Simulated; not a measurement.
The numbers below are computed, except where a source is named.
Ionisation of neutral uranium, [Rn] 5f3 6d1 7s2, to [Rn] 5f3 7s2 as the strength of local exchange is varied. Level of theory: scalar-relativistic Kohn-Sham, Slater X-alpha exchange (alpha = 2/3 is LDA exchange), no correlation, spin-unpolarised, spherical densities, point nucleus (a radial shooting solver on a logarithmic mesh with Libxc functionals).

| alpha | E(U) (hartree) | exchange (hartree) | IE (eV) | -e of the level emptied (eV) | <r> of it (bohr) |
|---|---|---|---|---|---|
| 0.564 | -27885.8670 | -378.1786 | 3.838 | 1.018 (6d) | 3.614 |
| 0.565 | -27886.5429 | -378.8586 | 3.844 | 1.022 (6d) | 3.612 |
| 0.667 | -27955.5744 | -448.3904 | 4.544 | 1.553 (6d) | 3.399 |
| 0.695 | -27974.5549 | -467.5375 | 4.748 | 1.713 (6d) | 3.348 |
| 0.87 | -28093.4812 | -587.7916 | 6.124 | 2.839 (6d) | 3.079 |

NIST Atomic Spectra Database: 6.194 eV (measured). The central value is not met in this range of alpha. Spin polarisation and multiplet splitting are left out, so open shells lie too high by an amount that depends on their filling. Spin-orbit splitting is averaged out at the scalar-relativistic level.

Beside tabulated values, note that spin-unpolarised runs miss the spin-polarisation part of the exchange energy of open shells, and scalar-relativistic runs lack spin-orbit coupling.

Time and hardware: 10 timed runs behind this needed 0.15 to 0.18 s of wall time each (median 0.16 s), on one thread (processor not recorded).
